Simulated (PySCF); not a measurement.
PySCF input for C3H3N2, SMILES n1[nH][c]cc1, multiplicity 2, ωB97X/def2-TZVP. Coordinates come from a B3LYP-D3(BJ)/def2-SVP optimisation. The isomer is the one that the SMILES or the coordinates give; other isomers of the formula were not compared.

```python
import numpy as np
from pyscf import gto, scf, dft, lo
from pyscf.data import radii
from pyscf.prop.polarizability import uks as pol

mol = gto.M(
    atom='''
    C    -1.18290955   -0.08624014    0.00000000
    C    -0.52099315    1.12294832    0.00000000
    C     0.84093608    0.71498257    0.00000000
    N     0.97881750   -0.61059921   -0.00000000
    N    -0.28783247   -1.08868117   -0.00000000
    H    -0.93688452    2.12616066   -0.00000000
    H     1.72990117    1.34629140    0.00000000
    H    -0.45211208   -2.08763385    0.00000001
    ''',
    basis='def2-TZVP',
    charge=0,
    spin=1,
    max_memory=1600,
    verbose=4,
)
mf = dft.UKS(mol, xc='wb97x').density_fit(auxbasis='def2-universal-jkfit')
mf.grids.level = 3
mf.conv_tol = 1e-10
mf.max_cycle = 100
mf.kernel()
fine, coarse = mf.grids, dft.Grids(mol).set(level=1).build(with_non0tab=True)
for _ in range(3):  # follow internal instabilities
    mf.grids = coarse
    mo, _, stable, _ = mf.stability(return_status=True, nroots=4)
    mf.grids = fine
    if stable:
        break
    mf.kernel(mf.make_rdm1(mo, mf.mo_occ))
mf.analyze()

# [left out here: the lines that compute and print the populations, bond orders and multipoles]
```

Output:

```
PySCF version 2.14.0

[INPUT] verbose = 4
[INPUT] num. atoms = 8
[INPUT] num. electrons = 35
[INPUT] charge = 0
[INPUT] spin (= nelec alpha-beta = 2S) = 1
[INPUT] symmetry False subgroup None
[INPUT] Mole.unit = angstrom
[INPUT] Symbol           X                Y                Z      unit          X                Y                Z       unit  Magmom
[INPUT]  1 C     -1.182909550000  -0.086240140000   0.000000000000 AA   -2.235375079633  -0.162970245544   0.000000000000 Bohr   0.0
[INPUT]  2 C     -0.520993150000   1.122948320000   0.000000000000 AA   -0.984534366274   2.122064776840   0.000000000000 Bohr   0.0
[INPUT]  3 C      0.840936080000   0.714982570000   0.000000000000 AA    1.589138879465   1.351121241138   0.000000000000 Bohr   0.0
[INPUT]  4 N      0.978817500000  -0.610599210000   0.000000000000 AA    1.849697000931  -1.153865278776   0.000000000000 Bohr   0.0
[INPUT]  5 N     -0.287832470000  -1.088681170000   0.000000000000 AA   -0.543924538057  -2.057309248271   0.000000000000 Bohr   0.0
[INPUT]  6 H     -0.936884520000   2.126160660000   0.000000000000 AA   -1.770455153145   4.017861344224   0.000000000000 Bohr   0.0
[INPUT]  7 H      1.729901170000   1.346291400000   0.000000000000 AA    3.269039433865   2.544122029857   0.000000000000 Bohr   0.0
[INPUT]  8 H     -0.452112080000  -2.087633850000   0.000000010000 AA   -0.854368008807  -3.945056224871   0.000000018897 Bohr   0.0

nuclear repulsion = 154.097530040133
number of shells = 67
number of NR pGTOs = 254
number of NR cGTOs = 173
basis = def2-TZVP
ecp = {}


[settings echo left out]
init E= -226.614434305444
  alpha nocc = 18  HOMO = -0.212576123481561  LUMO = 0.0105456228263279
  beta  nocc = 17  HOMO = -0.262273009523975  LUMO = -0.212576123481554

WARN: HOMO -0.212576123481561 >= LUMO -0.212576123481554

cycle= 1 E= -225.480768768276  delta_E= 1.13  |g|= 0.259  |ddm|=  1.7
  alpha nocc = 18  HOMO = -0.357447141483005  LUMO = 0.0829857878445073
[...]
spin_pop of  4 N 3px       0.00091
spin_pop of  4 N 3py       0.00015
spin_pop of  4 N 3pz       0.00012
spin_pop of  4 N 4px       0.00007
spin_pop of  4 N 4py       0.00000
spin_pop of  4 N 4pz       0.00001
spin_pop of  4 N 3dxy      0.00016
spin_pop of  4 N 3dyz     -0.00002
spin_pop of  4 N 3dz^2     0.00008
spin_pop of  4 N 3dxz     -0.00003
spin_pop of  4 N 3dx2-y2    0.00016
spin_pop of  4 N 4dxy      0.00001
spin_pop of  4 N 4dyz     -0.00000
spin_pop of  4 N 4dz^2     0.00002
spin_pop of  4 N 4dxz     -0.00000
spin_pop of  4 N 4dx2-y2    0.00003
spin_pop of  4 N 4f-3      0.00000
spin_pop of  4 N 4f-2      0.00000
spin_pop of  4 N 4f-1      0.00003
spin_pop of  4 N 4f+0      0.00001
spin_pop of  4 N 4f+1      0.00001
spin_pop of  4 N 4f+2     -0.00000
spin_pop of  4 N 4f+3      0.00003
spin_pop of  5 H 1s        0.00260
spin_pop of  5 H 2s        0.00015
spin_pop of  5 H 3s        0.00001
spin_pop of  5 H 2px       0.00001
spin_pop of  5 H 2py       0.00002
spin_pop of  5 H 2pz      -0.00002
spin_pop of  6 H 1s        0.00184
spin_pop of  6 H 2s        0.00002
spin_pop of  6 H 3s        0.00000
spin_pop of  6 H 2px      -0.00001
spin_pop of  6 H 2py       0.00002
spin_pop of  6 H 2pz       0.00000
spin_pop of  7 H 1s        0.00086
spin_pop of  7 H 2s        0.00005
spin_pop of  7 H 3s        0.00001
spin_pop of  7 H 2px       0.00002
spin_pop of  7 H 2py       0.00001
spin_pop of  7 H 2pz      -0.00002
 ** Mulliken Spin Density (per atom)  **
spin density of  0 C =      0.99481
spin density of  1 C =     -0.05272
spin density of  2 C =      0.05647
spin density of  3 N =      0.02662
spin density of  4 N =     -0.03077
spin density of  5 H =      0.00278
spin density of  6 H =      0.00188
spin density of  7 H =      0.00094
 ** Mulliken pop alpha/beta on meta-lowdin orthogonal AOs **
 ** Mulliken pop       alpha | beta **
pop of  0 C 1s        0.99995 | 0.99997
pop of  0 C 2s        0.65389 | 0.46261
pop of  0 C 3s        0.00456 | 0.00150
pop of  0 C 4s        0.00021 | 0.00022
pop of  0 C 5s        0.00008 | 0.00005
pop of  0 C 2px       0.76169 | 0.09770
pop of  0 C 2py       0.49168 | 0.44297
pop of  0 C 2pz       0.54809 | 0.46185
pop of  0 C 3px       0.00271 | 0.00136
pop of  0 C 3py       0.00443 | 0.00387
pop of  0 C 3pz       0.00094 | 0.00114
pop of  0 C 4px       0.00036 | 0.00025
pop of  0 C 4py       0.00041 | 0.00050
pop of  0 C 4pz       0.00002 | 0.00008
pop of  0 C 3dxy      0.00168 | 0.00174
pop of  0 C 3dyz      0.00134 | 0.00130
pop of  0 C 3dz^2     0.00144 | 0.00094
pop of  0 C 3dxz      0.00071 | 0.00128
pop of  0 C 3dx2-y2    0.00022 | 0.00033
pop of  0 C 4dxy      0.00007 | 0.00012
pop of  0 C 4dyz      0.00001 | 0.00001
pop of  0 C 4dz^2     0.00011 | 0.00010
pop of  0 C 4dxz      0.00003 | 0.00006
pop of  0 C 4dx2-y2    0.00017 | 0.00028
pop of  0 C 4f-3      0.00008 | 0.00013
pop of  0 C 4f-2      0.00000 | 0.00001
pop of  0 C 4f-1      0.00019 | 0.00014
pop of  0 C 4f+0      0.00018 | 0.00010
pop of  0 C 4f+1      0.00029 | 0.00013
pop of  0 C 4f+2      0.00006 | 0.00009
pop of  0 C 4f+3      0.00024 | 0.00022
pop of  1 C 1s        0.99995 | 0.99995
pop of  1 C 2s        0.48853 | 0.49138
pop of  1 C 3s        0.00229 | 0.00172
pop of  1 C 4s        0.00024 | 0.00015
pop of  1 C 5s        0.00005 | 0.00004
pop of  1 C 2px       0.50608 | 0.50713
pop of  1 C 2py       0.54255 | 0.54229
pop of  1 C 2pz       0.53893 | 0.59019
pop of  1 C 3px       0.00305 | 0.00230
pop of  1 C 3py       0.00235 | 0.00189
pop of  1 C 3pz       0.00172 | 0.00209
pop of  1 C 4px       0.00024 | 0.00023
pop of  1 C 4py       0.00034 | 0.00038
pop of  1 C 4pz       0.00005 | 0.00005
pop of  1 C 3dxy      0.00080 | 0.00092
pop of  1 C 3dyz      0.00044 | 0.00047
pop of  1 C 3dz^2     0.00135 | 0.00113
pop of  1 C 3dxz      0.00025 | 0.00021
pop of  1 C 3dx2-y2    0.00091 | 0.00058
pop of  1 C 4dxy      0.00021 | 0.00021
pop of  1 C 4dyz      0.00006 | 0.00004
pop of  1 C 4dz^2     0.00012 | 0.00009
pop of  1 C 4dxz      0.00004 | 0.00004
pop of  1 C 4dx2-y2    0.00017 | 0.00013
pop of  1 C 4f-3      0.00009 | 0.00009
pop of  1 C 4f-2      0.00002 | 0.00002
pop of  1 C 4f-1      0.00050 | 0.00040
pop of  1 C 4f+0      0.00024 | 0.00024
pop of  1 C 4f+1      0.00019 | 0.00017
pop of  1 C 4f+2      0.00003 | 0.00003
pop of  1 C 4f+3      0.00042 | 0.00038
pop of  2 C 1s        0.99996 | 0.99996
pop of  2 C 2s        0.49442 | 0.48254
pop of  2 C 3s        0.00275 | 0.00271
pop of  2 C 4s        0.00036 | 0.00037
pop of  2 C 5s        0.00006 | 0.00006
pop of  2 C 2px       0.53638 | 0.51368
pop of  2 C 2py       0.47448 | 0.47257
pop of  2 C 2pz       0.52224 | 0.50238
pop of  2 C 3px       0.00304 | 0.00281
pop of  2 C 3py       0.00463 | 0.00455
pop of  2 C 3pz       0.00130 | 0.00126
pop of  2 C 4px       0.00030 | 0.00023
pop of  2 C 4py       0.00040 | 0.00043
pop of  2 C 4pz       0.00006 | 0.00005
pop of  2 C 3dxy      0.00099 | 0.00100
pop of  2 C 3dyz      0.00109 | 0.00123
pop of  2 C 3dz^2     0.00114 | 0.00116
pop of  2 C 3dxz      0.00053 | 0.00066
pop of  2 C 3dx2-y2    0.00130 | 0.00129
pop of  2 C 4dxy      0.00034 | 0.00033
pop of  2 C 4dyz      0.00001 | 0.00001
pop of  2 C 4dz^2     0.00012 | 0.00011
pop of  2 C 4dxz      0.00003 | 0.00003
pop of  2 C 4dx2-y2    0.00010 | 0.00010
pop of  2 C 4f-3      0.00040 | 0.00038
pop of  2 C 4f-2      0.00003 | 0.00003
pop of  2 C 4f-1      0.00031 | 0.00031
pop of  2 C 4f+0      0.00024 | 0.00024
pop of  2 C 4f+1      0.00035 | 0.00034
pop of  2 C 4f+2      0.00000 | 0.00000
pop of  2 C 4f+3      0.00008 | 0.00008
pop of  3 N 1s        0.99997 | 0.99997
pop of  3 N 2s        0.73322 | 0.73719
pop of  3 N 3s        0.00558 | 0.00572
pop of  3 N 4s        0.00024 | 0.00023
pop of  3 N 5s        0.00002 | 0.00002
pop of  3 N 2px       0.64136 | 0.57663
pop of  3 N 2py       0.62390 | 0.62591
pop of  3 N 2pz       0.61041 | 0.64234
pop of  3 N 3px       0.00365 | 0.00345
pop of  3 N 3py       0.00316 | 0.00318
pop of  3 N 3pz       0.00198 | 0.00226
pop of  3 N 4px       0.00019 | 0.00017
pop of  3 N 4py       0.00017 | 0.00014
pop of  3 N 4pz       0.00005 | 0.00004
pop of  3 N 3dxy      0.00104 | 0.00103
pop of  3 N 3dyz      0.00089 | 0.00093
pop of  3 N 3dz^2     0.00194 | 0.00196
pop of  3 N 3dxz      0.00130 | 0.00122
pop of  3 N 3dx2-y2    0.00202 | 0.00209
pop of  3 N 4dxy      0.00010 | 0.00010
pop of  3 N 4dyz      0.00001 | 0.00001
pop of  3 N 4dz^2     0.00017 | 0.00017
pop of  3 N 4dxz      0.00001 | 0.00001
pop of  3 N 4dx2-y2    0.00007 | 0.00007
pop of  3 N 4f-3      0.00024 | 0.00022
pop of  3 N 4f-2      0.00003 | 0.00003
pop of  3 N 4f-1      0.00012 | 0.00011
pop of  3 N 4f+0      0.00009 | 0.00008
pop of  3 N 4f+1      0.00012 | 0.00011
pop of  3 N 4f+2      0.00000 | 0.00001
pop of  3 N 4f+3      0.00003 | 0.00003
pop of  4 N 1s        0.99997 | 0.99997
pop of  4 N 2s        0.59426 | 0.59521
pop of  4 N 3s        0.00215 | 0.00201
pop of  4 N 4s        0.00048 | 0.00047
pop of  4 N 5s        0.00002 | 0.00002
pop of  4 N 2px       0.53745 | 0.54531
pop of  4 N 2py       0.61191 | 0.61437
pop of  4 N 2pz       0.76071 | 0.78210
pop of  4 N 3px       0.00339 | 0.00248
pop of  4 N 3py       0.00158 | 0.00143
pop of  4 N 3pz       0.00330 | 0.00318
pop of  4 N 4px       0.00024 | 0.00017
pop of  4 N 4py       0.00050 | 0.00050
pop of  4 N 4pz       0.00007 | 0.00006
pop of  4 N 3dxy      0.00156 | 0.00140
pop of  4 N 3dyz      0.00038 | 0.00039
pop of  4 N 3dz^2     0.00145 | 0.00137
pop of  4 N 3dxz      0.00116 | 0.00120
pop of  4 N 3dx2-y2    0.00125 | 0.00108
pop of  4 N 4dxy      0.00003 | 0.00003
pop of  4 N 4dyz      0.00006 | 0.00006
pop of  4 N 4dz^2     0.00016 | 0.00014
pop of  4 N 4dxz      0.00001 | 0.00002
pop of  4 N 4dx2-y2    0.00014 | 0.00011
pop of  4 N 4f-3      0.00033 | 0.00033
pop of  4 N 4f-2      0.00001 | 0.00001
pop of  4 N 4f-1      0.00040 | 0.00037
pop of  4 N 4f+0      0.00025 | 0.00024
pop of  4 N 4f+1      0.00020 | 0.00018
pop of  4 N 4f+2      0.00001 | 0.00001
pop of  4 N 4f+3      0.00017 | 0.00015
pop of  5 H 1s        0.42646 | 0.42386
pop of  5 H 2s        0.00287 | 0.00272
pop of  5 H 3s        0.00140 | 0.00138
pop of  5 H 2px       0.00009 | 0.00008
pop of  5 H 2py       0.00039 | 0.00036
pop of  5 H 2pz       0.00006 | 0.00008
pop of  6 H 1s        0.42924 | 0.42740
pop of  6 H 2s        0.00315 | 0.00314
pop of  6 H 3s        0.00141 | 0.00141
pop of  6 H 2px       0.00036 | 0.00037
pop of  6 H 2py       0.00018 | 0.00017
pop of  6 H 2pz       0.00005 | 0.00005
pop of  7 H 1s        0.35529 | 0.35443
pop of  7 H 2s        0.00441 | 0.00436
pop of  7 H 3s        0.00259 | 0.00258
pop of  7 H 2px       0.00006 | 0.00004
pop of  7 H 2py       0.00036 | 0.00035
pop of  7 H 2pz       0.00049 | 0.00051
In total            18.00000 | 17.00000
 [note: PySCF takes these on meta-Lowdin orbitals]
 ** Mulliken atomic charges   ( Nelec_alpha | Nelec_beta ) **
charge of  0C =      0.04310  (     3.47585      2.48105 )
charge of  1C =     -0.23714  (     3.09221      3.14493 )
charge of  2C =     -0.03830  (     3.04738      2.99092 )
charge of  3N =     -0.23750  (     3.63206      3.60544 )
charge of  4N =     -0.07795  (     3.52359      3.55436 )
charge of  5H =      0.14024  (     0.43127      0.42849 )
charge of  6H =      0.13305  (     0.43441      0.43254 )
charge of  7H =      0.27451  (     0.36321      0.36227 )
Dipole moment(X, Y, Z, Debye): -1.31573, -0.28252,  0.00000
Mulliken charges [ 0.077  -0.2166 -0.0638 -0.2413 -0.1138  0.1526  0.1425  0.2634] spin [ 0.9576 -0.019   0.0561  0.0253 -0.0294  0.0031  0.0045  0.0017]
lowdin charges [-0.0923 -0.2326 -0.2603  0.0122  0.1056  0.1414  0.1357  0.1903] spin [8.482e-01 4.180e-02 4.370e-02 2.160e-02 4.060e-02 1.300e-03 2.100e-03
 7.000e-04]
meta_lowdin charges [ 0.0431 -0.2371 -0.0383 -0.2375 -0.078   0.1402  0.133   0.2745] spin [ 9.948e-01 -5.270e-02  5.650e-02  2.660e-02 -3.080e-02  2.800e-03
  1.900e-03  9.000e-04]
bond order C1-C2: Mayer 1.575, Wiberg (Lowdin) 1.786
bond order C1-C3: Mayer 0.051, Wiberg (Lowdin) 0.364
bond order C2-C3: Mayer 1.319, Wiberg (Lowdin) 1.495
bond order C1-N4: Mayer 0.168, Wiberg (Lowdin) 0.325
bond order C2-N4: Mayer -0.000, Wiberg (Lowdin) 0.243
bond order C3-N4: Mayer 1.655, Wiberg (Lowdin) 1.917
bond order C1-N5: Mayer 1.277, Wiberg (Lowdin) 1.680
bond order C2-N5: Mayer 0.005, Wiberg (Lowdin) 0.272
bond order C3-N5: Mayer 0.054, Wiberg (Lowdin) 0.313
bond order N4-N5: Mayer 1.091, Wiberg (Lowdin) 1.501
bond order C2-H6: Mayer 0.961, Wiberg (Lowdin) 0.858
bond order C3-H7: Mayer 0.964, Wiberg (Lowdin) 0.866
bond order N5-H8: Mayer 0.911, Wiberg (Lowdin) 0.883
dipole / D [-1.3157 -0.2825  0.    ] traceless quadrupole (Buckingham) / D A [[-3.6009  5.4099 -0.    ]
 [ 5.4099  8.9189 -0.    ]
 [-0.     -0.     -5.318 ]]
ESP charges [ 0.0105 -0.3813  0.1709 -0.4718  0.0368  0.2137  0.1231  0.2981]
Isotropic polarizability 43.9018147504
Polarizability anisotropy 20.7662968581
```

The calculation finished and met its thresholds.
